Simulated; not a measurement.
All-electron atom: Md3+ in [Rn] 5f11 6d1 (not the ground configuration). Calculated with a radial shooting solver on a logarithmic mesh with Libxc functionals: Dirac Kohn-Sham, PBE, spin-unpolarised, spherical densities, finite nucleus; open shells fill j = l - 1/2 first; Fermi nuclear charge, rms radius 5.89 fm (estimated from 0.836 A^(1/3) + 0.57 fm).

Normalised radial functions P(r) = r R(r) (large component), r in bohr:

```
   r/bohr * 5d5/2, o 6p3/2 (the largest magnitude, 1.36, reaches the edge; | marks zero, & curves that meet)
 0.001062                             &
 0.001451                             &
 0.001966                             &
 0.002665                             &
 0.003612                             &
 0.004895                             *o
 0.006634                             *o
 0.009063                             *o
  0.01228                             * o
  0.01665                             |* o
  0.02256                             | *o
  0.03058                             |   &
  0.04144                             | o   *
  0.05616                             o        *
  0.07673                          o  |          *
    0.104                        o    |       *
   0.1409                           o *
    0.191                  *          |   o
   0.2589              *              |      o
   0.3508                         *   o
   0.4793                    o        |               *
   0.6495                      o      |                          *
   0.8803                             |     o               *
    1.193                             |          *     o
    1.617                             |  *              o
    2.191                             |*         o
    2.994                             *   o
    4.057                             *o
    5.499                             &
    7.452                             &
```

5d5/2: eigenvalue -171.45 eV, 2 radial nodes at r = 0.140, 0.373 bohr, <r> = 0.739 bohr, 90 % of the charge inside 1.07 bohr. 6p3/2: eigenvalue -52.772 eV, 4 radial nodes at r = 0.0554, 0.155, 0.349, 0.772 bohr, <r> = 1.57 bohr, 90 % of the charge inside 2.26 bohr.

The calculation behind this took 0.2 s of wall time on one thread (processor not recorded).
